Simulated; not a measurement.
Results of a calculation; reference values are marked as such.
Species: Th X. Configuration: [Xe] 4f14 5d(3/2: 4, 5/2: 5) 6s2 6p(1/2: 2, 3/2: 0) (not the ground configuration). Code: a radial shooting solver on a logarithmic mesh with Libxc functionals. Model: Dirac Kohn-Sham, relativistic LDA (MacDonald-Vosko exchange, VWN5 correlation), spin-unpolarised, spherical densities, finite nucleus; Fermi nuclear charge, rms radius 5.7848 fm.

Unscreened Slater integrals over Kohn-Sham orbitals (eV). Large and small components are both included. Empty in this configuration: 6p3/2.

| integral | value |
|---|---|
| F0(6p1/2,6p1/2) | 16.104 |
| F0(6p1/2,6s1/2) | 16.640 |
| G1(6p1/2,6s1/2) | 11.545 |
| F0(6p1/2,5d5/2) | 18.903 |
| G3(6p1/2,5d5/2) | 2.6726 |
| F0(6p1/2,5d3/2) | 19.008 |
| G1(6p1/2,5d3/2) | 2.6771 |
| F0(6p1/2,6p3/2) | 15.404 |
| G2(6p1/2,6p3/2) | 8.1224 |
| F0(6s1/2,6s1/2) | 17.260 |
| F0(6s1/2,5d5/2) | 19.952 |
| G2(6s1/2,5d5/2) | 3.7565 |
| F0(6s1/2,5d3/2) | 20.074 |
| G2(6s1/2,5d3/2) | 3.4341 |
| F0(6s1/2,6p3/2) | 15.840 |
| G1(6s1/2,6p3/2) | 9.8251 |
| F0(5d5/2,5d5/2) | 26.656 |
| F2(5d5/2,5d5/2) | 14.188 |
| F4(5d5/2,5d5/2) | 9.6864 |
| F0(5d5/2,5d3/2) | 27.021 |
| F2(5d5/2,5d3/2) | 14.360 |
| G2(5d5/2,5d3/2) | 14.322 |
| G4(5d5/2,5d3/2) | 9.7796 |
| F0(5d5/2,6p3/2) | 17.677 |
| F2(5d5/2,6p3/2) | 6.5122 |
| G1(5d5/2,6p3/2) | 1.9502 |
| G3(5d5/2,6p3/2) | 1.9369 |
| F0(5d3/2,5d3/2) | 27.407 |
| F2(5d3/2,5d3/2) | 14.570 |
| F0(5d3/2,6p3/2) | 17.766 |
| F2(5d3/2,6p3/2) | 6.3717 |
| G1(5d3/2,6p3/2) | 1.8073 |
| G3(5d3/2,6p3/2) | 1.8270 |
| F0(6p3/2,6p3/2) | 14.826 |
| F2(6p3/2,6p3/2) | 8.1884 |

Timing: the run behind this needed 0.13 s (wall time) on one thread (processor not recorded).
